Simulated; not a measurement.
Reaction (redistribution): `[CH3][GeH]([F])[N]=C=O` + `C#C[SiH2]F` → `C#[C][GeH]([CH3])[F]` + `O=C=N[SiH2]F`

Computed with an electronic-structure code on PBE0-D4/def2-TZVP structures; ΔE is electronic, products minus reactants. CCSD(T)/CBS is the MP2 limit (def2-TZVPP, def2-QZVPP) plus CCSD(T) − MP2 in def2-TZVPP, frozen cores. This one scheme is used for every species. DFT in def2-TZVPP. For Ge outer-core shells are correlated without core-valence functions, which leaves a few kJ/mol of doubt a bond. Scalar relativity is left out up to krypton. One conformer a species, not always the lowest.

```
                 species  PBE-D4 energy (Eh)
`[CH3][GeH]([F])[N]=C=O`         -2385.01302
            `C#C[SiH2]F`          -467.08427
  `C#[C][GeH]([CH3])[F]`         -2293.67633
          `O=C=N[SiH2]F`          -558.42926
```

Work out ΔE.

ΔE = (-2293.67633) + (-558.42926) − (-2385.01302) − (-467.08427) = -0.00830 Eh = -0.23 eV. CCSD(T)/CBS gives -0.25 eV.

Largest T1 diagnostic among the species: 0.015.

At CCSD(T), def2-SVP lies +0.03 eV from the extrapolated value and def2-TZVPP −0.01 eV. Leaving LDA and LC-ωPBE aside and taking each functional with its dispersion term where it has one, the values, not all of them listed here, spread over 0.07 eV, from BHLYP-D4 to revPBE-D4. LDA lies −0.04 eV from PBE without D4. From BLYP to BHLYP (50 % exact exchange), in def2-TZVPP and without D4, ΔE moves by −0.04 eV.

Wall-clock times of runs on species here (7 to 10 atoms): revPBE-D4/def2-TZVPP single point (4 runs), 1.9 to 3.4 s each; PBE0-D4/def2-TZVPP single point (4 runs), 3 to 3.5 s each; MP2/def2-QZVPP single point (3 runs), 16 to 29 s each; PBE0-D4/def2-TZVP vibrational analysis (4 runs), 87 s to 4.4 min each. They ran on 2 to 4 threads of Arm Neoverse V1 or Arm Neoverse V2 (where recorded). Some hosts were shared, so the times are rough. The program was a development build.
